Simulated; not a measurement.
Species: Hs2+. Configuration: [Rn] 5f14 6d4 7s1 7f1 (not the ground configuration).

Calculated with a radial shooting solver on a logarithmic mesh with Libxc functionals: scalar-relativistic Kohn-Sham, r2SCAN, spin-polarised, spherical densities, finite nucleus; open shells are filled with parallel spins first (spin-orbit coupling, left out, can overturn this in heavy ions); meta-GGA in the generalised Kohn-Sham scheme; Fermi nuclear charge, rms radius 5.97 fm (estimated from 0.836 A^(1/3) + 0.57 fm).

Energy parts (hartree):
part                        energy
total                  -42528.8048
kinetic                 54626.7601
electron-nucleus      -111748.9454
Hartree                 15228.6800
exchange-correlation     -635.2995

Orbitals (lengths in bohr, moments of r in powers of bohr; <r^-3> diverges for s and p1/2; r(90%) holds 90 % of the orbital's charge):
| orbital | occ. | eigenvalue (hartree) | <1/r> | r(90%) | <r^-3> |
|---|---|---|---|---|---|
| 1s up | 1 | -6406.488 | 170.6 | 0.0199 | - |
| 1s down | 1 | -6406.488 | 170.6 | 0.0199 | - |
| 2s up | 1 | -1283.437 | 40.33 | 0.0696 | - |
| 2s down | 1 | -1283.430 | 40.33 | 0.0696 | - |
| 2p up | 3 | -988.9806 | 29.85 | 0.0717 | 97510 |
| 2p down | 3 | -988.9740 | 29.85 | 0.0717 | 97510 |
| 3s up | 1 | -341.6947 | 14.51 | 0.169 | - |
| 3s down | 1 | -341.6934 | 14.51 | 0.169 | - |
| 3p up | 3 | -262.4907 | 11.66 | 0.185 | 25300 |
| 3p down | 3 | -262.4893 | 11.66 | 0.185 | 25300 |
| 3d up | 5 | -210.4340 | 10.55 | 0.175 | 2336 |
| 3d down | 5 | -210.4296 | 10.55 | 0.175 | 2336 |
| 4s up | 1 | -96.45336 | 6.351 | 0.350 | - |
| 4s down | 1 | -96.44809 | 6.350 | 0.350 | - |
| 4p up | 3 | -70.72927 | 5.277 | 0.391 | 7230 |
| 4p down | 3 | -70.72540 | 5.277 | 0.391 | 7229 |
| 4d up | 5 | -50.80850 | 4.731 | 0.413 | 626.9 |
| 4d down | 5 | -50.80322 | 4.731 | 0.413 | 626.8 |
| 4f up | 7 | -31.77407 | 4.375 | 0.408 | 146.3 |
| 4f down | 7 | -31.76860 | 4.375 | 0.408 | 146.3 |
| 5s up | 1 | -24.72334 | 2.971 | 0.688 | - |
| 5s down | 1 | -24.70795 | 2.971 | 0.688 | - |
| 5p up | 3 | -16.32944 | 2.469 | 0.794 | 1971 |
| 5p down | 3 | -16.31697 | 2.468 | 0.794 | 1969 |
| 5d up | 5 | -9.20534 | 2.101 | 0.920 | 149.2 |
| 5d down | 5 | -9.19439 | 2.101 | 0.919 | 149.1 |
| 6s up | 1 | -4.95779 | 1.313 | 1.46 | - |
| 6s down | 1 | -4.91283 | 1.326 | 1.44 | - |
| 6p up | 3 | -2.83441 | 1.009 | 1.85 | 350.9 |
| 6p down | 3 | -2.72820 | 1.033 | 1.80 | 371.6 |
| 5f up | 7 | -2.64855 | 1.628 | 1.23 | 23.37 |
| 5f down | 7 | -2.62405 | 1.638 | 1.21 | 23.63 |
| 6d up | 4 | -1.17998 | 0.7029 | 2.66 | 15.74 |
| 7s up | 1 | -1.15427 | 0.5464 | 3.31 | - |
| 6d down | 0 | -0.99826 | 0.7207 | 2.65 | 17.13 |
| 7s down | 0 | -0.94439 | 0.5255 | 3.48 | - |
| 7f up | 1 | -0.17016 | 0.1530 | 12.9 | 0.1843 |

The highest occupied level is 7f up at -4.630 eV. The configuration is held as typed, so some empty levels lie below it. The electron density at the nucleus is 2.819e+07 e/bohr^3 (large components only).

Cost: the calculation behind this took 0.5 s of wall time on one thread (processor not recorded).
